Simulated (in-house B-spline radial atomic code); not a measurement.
# TDHF excitations of U⁶⁺

Method: TDHF. Computed with an all-electron radial atomic-structure program (B-spline basis): linear response of the closed shell [Xe] 4f14 5d10 6s2 6p6 with bare exchange (time-dependent Hartree-Fock); scalar-relativistic (spin-free one-electron X2C), finite nucleus, no spin-orbit coupling, no double excitations, S, P, D and F terms only; shells from n = 4 respond. Only terms of natural parity with L up to 3 were computed.

Spin-orbit coupling is strong here, so these LS terms don't match observed levels.

Command:
```bash
python run_td.py task.json out
```
Settings (radii: box in bohr, nucleus in fm):
```
Z                        92
electrons                86
configuration            [Xe] 4f14 5d10 6s2 6p6
hamiltonian              x2c
method                   hf
box_radius               14.35
rms_radius               5.8571
intervals                69
```

Time taken, with all properties: 2.7 s on 1 thread of AMD EPYC 9R45 96-Core Processor (Zen 5), on a shared host.

The lowest states, in the order of their Tamm-Dancoff energies; the method's threshold (minus the highest occupied level) is 92.48 eV. Labels give the largest channel, * marks a mixed state, and oscillator strengths are full-response dipole values. Energies in eV:

```tsv
state	full response	Tamm-Dancoff	oscillator strength
6p → 5f 3D	15.066	15.154	-
6p → 5f 1D	18.505	18.816	-
6p → 6d 3P	28.454	28.550	-
6p → 6d 3F	28.969	29.242	-
6p → 6d 1F	31.25	31.33	-
6p → 6d 1P	35.84	36.76	5.25
6p → 7s 3P	37.85	37.87	-
6p → 7s 1P	38.67	38.73	2.17
6p → 7p 3S	45.55	45.58	-
6p → 7p 3D	?	?	-
6s → 5f 3F	47.00	47.08	-
6p → 7p 1D	47.41	47.42	-
6p → 7p 1S	48.77	48.94	-
6s → 5f 1F	?	?	-
6p → 6f 3D	55.31	55.32	-
6p → 6f 1D	56.29	56.32	-
```

(1) Where does 6p → 7p 3D lie?

(2) Where does 6s → 5f 1F lie?

(3) How large is the singlet-triplet splitting of 6p → 5f (D terms) in Tamm-Dancoff?

(4) What polarisabilities and dispersion coefficient does the method give?

Results:

(1) At 46.94 eV in full response, 46.97 eV in Tamm-Dancoff.

(2) At 49.01 eV in full response, 49.07 eV in Tamm-Dancoff.

(3) 3.66 eV, from the unrounded values.

(4) Dipole 4.914 bohr³, quadrupole 15.29 bohr⁵, C6 29.39 hartree·bohr⁶ for two such species.
